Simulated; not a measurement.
Values are calculated unless marked as measured or tabulated.
Cr10+, configuration [Ne] 3s2 3p1.75 4s0.25 (fractional occupations, a model configuration).

Code: a radial shooting solver on a logarithmic mesh with Libxc functionals. Model: Dirac Kohn-Sham, PBE, spin-unpolarised, spherical densities, finite nucleus; open shells are shared between the two j in proportion to 2j + 1; Fermi nuclear charge, rms radius 3.6452 fm.

Energy parts (eV):
part                      energy
total                 -27494.988
kinetic                27839.990
electron-nucleus      -61941.028
Hartree                 7721.309
exchange-correlation   -1115.259

Orbitals (lengths in bohr, moments of r in powers of bohr; <r^-3> diverges for s and p1/2; r(max) is where P^2 peaks):
orbital      occ.  eigenvalue (eV)      <r>       <r^4>  <r^-3>   r(max)
1s1/2           2        -6145.020  0.06354  0.00007583       -  0.04160
2s1/2           2        -922.9297   0.2908     0.01732       -   0.2428
2p1/2           2        -823.9267   0.2555     0.01305       -   0.1953
2p3/2           4        -815.1409   0.2583     0.01353   359.7   0.1976
3s1/2           2        -287.0789   0.7858      0.7340       -   0.7221
3p1/2    0.583333        -257.3990   0.7871      0.7870       -   0.7154
3p3/2     1.16667        -255.8207   0.7919      0.8050   64.89   0.7201
3d3/2           0        -211.0829   0.7561      0.7633   8.080   0.6319
3d5/2           0        -210.8387   0.7573      0.7673   7.986   0.6331
4s1/2        0.25        -134.2791    1.593       11.21       -    1.565
4p1/2           0        -123.3984    1.640       12.92       -    1.614
4p3/2           0        -122.8878    1.647       13.13   20.98    1.621
4f5/2           0         -97.3039    1.561       11.26  0.6241    1.374
4f7/2           0         -97.2839    1.561       11.27  0.6230    1.374
5s1/2           0         -77.4445    2.681       86.42       -    2.776

The highest occupied level is 4s1/2 at -134.28 eV. The configuration is held as typed, so some empty levels lie below it. The density falls to 0.001 e/bohr^3 at r = 2.32 bohr. The electron density at the nucleus is 1.15e+04 e/bohr^3.

The run behind this took 0.11 s on one thread (processor not recorded).
